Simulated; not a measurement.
Reactions of `C=C[Si](F)(Cl)Cl`.

Program: an electronic-structure code. Geometries: PBE0-D4/def2-TZVP. ΔE: electronic, gas phase. CCSD(T)/CBS adds triple-zeta CCSD(T) − MP2 to the extrapolated MP2 energy (def2 sets, frozen cores). This one scheme is used for every species, atoms too. Open shells (•) are unrestricted, without spin–orbit coupling. Spin–orbit coupling would lower the free atoms: a little for C, Cl, F, Si. One conformer a species, not always the lowest.

Order these by ΔE at CCSD(T)/CBS, lowest first. (Best estimate.)
A. `C=C[Si](F)(Cl)Cl` + H–F → `C=C[Si](F)(F)Cl` + HCl
B. `C=C[Si](F)(Cl)Cl` → `Cl[Si]Cl` + `C=CF`
C. `C=C[Si](F)(Cl)Cl` → `F[Si]Cl` + `C=CCl`
D. `C=C[Si](F)(Cl)Cl` + NH₃ → `N[Si](F)(Cl)Cl` + `C=C`
E. `C=C[Si](F)(Cl)Cl` + HCl → `F[Si](Cl)(Cl)Cl` + `C=C`
F. `C=C[Si](F)(Cl)Cl` → 2 C• + 2 Cl• + F• + 3 H• + Si•
G. `C=C[Si](F)(Cl)Cl` + `[CH3][Al]([Cl])[Cl]` → `C=C[CH2][Al]([Cl])[Cl]` + `F[SiH](Cl)Cl`
H. `C=C[Si](F)(Cl)Cl` + CH₄ → `C=C[Si](C)(F)Cl` + HCl

E (-0.80 eV), D (-0.59 eV), A (-0.50 eV), G (+0.52 eV), H (+0.98 eV), C (+3.27 eV), B (+3.91 eV), F (+37.73 eV).

Largest T1 diagnostic: 0.014, for `F[Si]Cl`.

Wall-clock times of runs on species here: PBE0-D4/def2-TZVP vibrational analysis (16 runs), 1.2 s to 5 min each. They ran on 2 to 4 threads of various AMD EPYC, Arm Neoverse and Intel Xeon processors (where recorded). Some shared hosts; development build.
